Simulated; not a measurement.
Gas-phase electronic energies from the program, PBE0-D4/def2-TZVP geometries. CCSD(T)/CBS adds triple-zeta CCSD(T) − MP2 to the extrapolated MP2 energy (def2 sets, frozen cores). This one scheme is used for every species. For Ga outer-core shells are correlated without core-valence functions, which leaves a few kJ/mol of doubt a bond. Scalar relativity is left out up to krypton. Each species was taken in one conformer, which may not be the lowest. Close contacts that the SMILES don't draw, and that count in the energies: O···Ga 2.13 Å in `B[CH]([GaH2])CO`; Ga···O 2.20 Å in `O[Si](O)(O)[O][GaH2]`.

Reaction (ligand exchange at a Ga–C bond): `B[CH]([GaH2])CO` + `O[Si](O)(O)O` → `O[Si](O)(O)[O][GaH2]` + `BCCO`

```
               species  CCSD(T)/CBS(def2) energy (Eh)
     `B[CH]([GaH2])CO`                    -2104.80838
        `O[Si](O)(O)O`                     -592.41321
`O[Si](O)(O)[O][GaH2]`                    -2516.97490
                `BCCO`                     -180.25388
```

Question: Work out ΔE.

Answer: ΔE = (-2516.97490) + (-180.25388) − (-2104.80838) − (-592.41321) = -0.00719 Eh = -18.9 kJ/mol.

Largest T1 diagnostic among the species: 0.013.

From PBE to PBE0 (25 % exact exchange), in def2-TZVPP and without D4, ΔE moves by −3.5 kJ/mol. The D4 term adds +4.6 kJ/mol with B3LYP and +2.2 kJ/mol with PBE0; it sums over pairs of atoms, weighted by their polarisabilities, and B3LYP, whose exchange is more repulsive, gets the larger term. In def2-TZVPP, CCSD(T) changes the Hartree–Fock value by +31.1 kJ/mol (the triples alone add +4.5 kJ/mol) and MP2 changes it by +35.3 kJ/mol.

B3LYP here is the variant with VWN-RPA as its local correlation; programs differ in this.

Wall times of runs on species here (9 to 13 atoms): PBE0-D4/def2-TZVPP single point (4 runs), 1.6 to 14 s each on 2 threads, plus one NVIDIA H100 GPU for 2 of the runs; PBE0-D4/def2-TZVP vibrational analysis (3 runs), 74 s to 4.1 min each on 2 threads, plus one NVIDIA H100 GPU for one of the runs. They ran on AMD EPYC 7R13 or Intel Xeon 6975P-C (where recorded). Some hosts and some GPUs were shared, so the times are rough. The program was a development build.
